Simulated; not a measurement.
Ideal-gas functions of `[OH][Sn]([OH])([OH])[OH]` at 500 K and 1 bar, from a frequency run at PBE0-D4/def2-TZVP.

Molar mass 186.74 g/mol, point group S4 (symmetry number 2), electronic degeneracy 1, moments of inertia 169.3, 169.32, 193.722 u Å². Harmonic wavenumbers (cm⁻¹, unscaled): 106, 133, 173, 174, 174, 186, 227, 228, 269, 632, 646, 659, 659, 859, 876, 878, 878, 3880, 3880, 3880, 3883.

Use S(trans) = R[1.5 ln M + 2.5 ln T − 1.1517]; rotational temperatures θ = 24.2544 K / I; S(rot) = R[ln(√π/σ · √(T³/θAθBθC)) + 1.5]; for each mode x = 1.438777 ν̃/T, S = R[x/(eˣ − 1) − ln(1 − e⁻ˣ)] and H = RT x/(eˣ − 1); 1 cm⁻¹ = 0.0119627 kJ/mol; R = 8.31446 J/(mol·K).

Task: By hand: the entropy, in J/(mol·K).

Result: Translation 184.8. Rotation: θ = 0.1433, 0.1432, 0.1252 K, giving 113.8. Vibration, mode by mode: 18.22, 16.35, 14.20, 14.15, 14.15, 13.61, 12.00, 11.97, 10.65, 4.40, 4.26, 4.14, 4.14, 2.63, 2.53, 2.52, 2.52, 0.00, 0.00, 0.00, 0.00, in all 152.4. Electronic 0.0. Sum 451.0 J/(mol·K).

Task: By hand: H − E and G − E in kJ/mol, counted from the electronic energy.

Result: Zero-point energy ½ × 23280 × 0.0119627 = 139.2; thermal vibration 37.7; translation, rotation and pV give 4 RT = 16.6. H − E = 193.5 kJ/mol, and G − E = 193.5 − 500 × 451.0/1000 = -32.0 kJ/mol.

Vibration gives 34 % of the entropy, 34.6 J/(mol·K) of it from the modes under 150 cm⁻¹: soft modes count most, and the harmonic formula is weakest for them. The sum counts one conformer and one mirror image; others add a mixing term.

Wall times of runs on this molecule (9 atoms): PBE0-D4/def2-TZVP relaxation, 19 s; PBE0-D4/def2-TZVP vibrational analysis, 96 s. They ran on 4 threads of Arm Neoverse V2. The hosts were shared, so the times are rough. The program was a development build.
